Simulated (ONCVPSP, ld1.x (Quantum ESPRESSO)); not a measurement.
# Hardness and transferability of assorted potentials

Generated with ld1.x 7.5 (TM, RRKJ, ultrasoft, PAW), atompaw 4.2 or ONCVPSP 4.0.1. The cutoff is in Ry: for ld1.x and atompaw files where the sum of valence levels is converged to 10 mRy in a Bessel basis, for ONCV files where the hardest occupied wave has 1 mHa per electron of residual kinetic energy. The error is the largest all-electron minus pseudo excitation energy over each file’s own four to seven test configurations (ionisations up to +4, promotions, holes and added fractions of an electron), all of which were solved. The labels leave out finer settings (local radius, basis sizes, second energies), which also bear on the numbers. Spin-polarised tests are not counted. The rows are a selection from randomly drawn settings: files with unsolved tests, undetermined cutoffs or missed reference levels are left out.

A true bound ghost makes a file unfit for plane-wave use even where its test errors are small: the radial tests pick states by their node count and pass the ghost by.

```csv
element,potential,cutoff (Ry),largest error (meV),bound ghosts
O,"RRKJ, PBE, scalar-relativistic, rc 0.95/1.70/1.30 (spd), local p, core correction no, reference 2s2 2p3.5",100,+121,none
Co,"ONCV, LDA (Perdew-Zunger), scalar-relativistic, rc 1.40/1.20/0.95/1.35 (spdf), local smoothed, core correction yes, reference 3s2 3p6 3d7 4s2, qcut 9/10.6/15.2/7.1, projectors 2/2/1/2",188,-9.0,none
Sb,"TM, LDA (PZ), fully relativistic, rc 1.60/2.35/2.20 (spd), local s, core correction yes, reference 5s2 5p3",35,-419,"d3/2, d5/2"
Te,"ONCV, PBE, scalar-relativistic, rc 1.40/1.50/1.30 (spd), local smoothed, core correction yes, reference 4s2 4p6 4d10 5s2 5p2, qcut 7.9/7.7/10.9, projectors 2/2/2",95,-6.8,none
Re,"TM, LDA (PZ), scalar-relativistic, rc 2.80/2.50/2.62 (spd), local s, core correction yes, reference 5d5 6s2 6p0",30,-178,none
At,"ONCV, PBE, scalar-relativistic, rc 1.80/2.00/1.85/0.55 (spdf), local smoothed, core correction yes, reference 4f14 5d10 6s2 6p5, qcut 2.8/4.6/9/35.1, projectors 2/1/2/1",970,-23,"s, p, d"
```

(1) Fill in the row for Ce: ONCV, BLYP, scalar-relativistic, rc 2.50/2.75/3.20 (spd), local smoothed, core correction yes, reference 5s2 5p6 5d1 6s1.5, qcut 6.2/5.1/4.4, projectors 2/2/1.

(2) Fill in the row for Co: ONCV, PBEsol, scalar-relativistic, rc 1.35/1.00/1.00 (spd), local smoothed, core correction no, reference 3s2 3p6 3d7 4s0.5, qcut 6.8/14.4/16.6, projectors 3/2/2.

Results:

(1) cutoff 20 Ry, largest error -9.1 meV, bound ghosts: none.

(2) cutoff 198 Ry, largest error +2.9 meV, bound ghosts: none.

Run times: 8 timed runs behind this needed 2.1 to 3.8 s of wall time each (median 3.3 s), on one thread (processor not recorded).
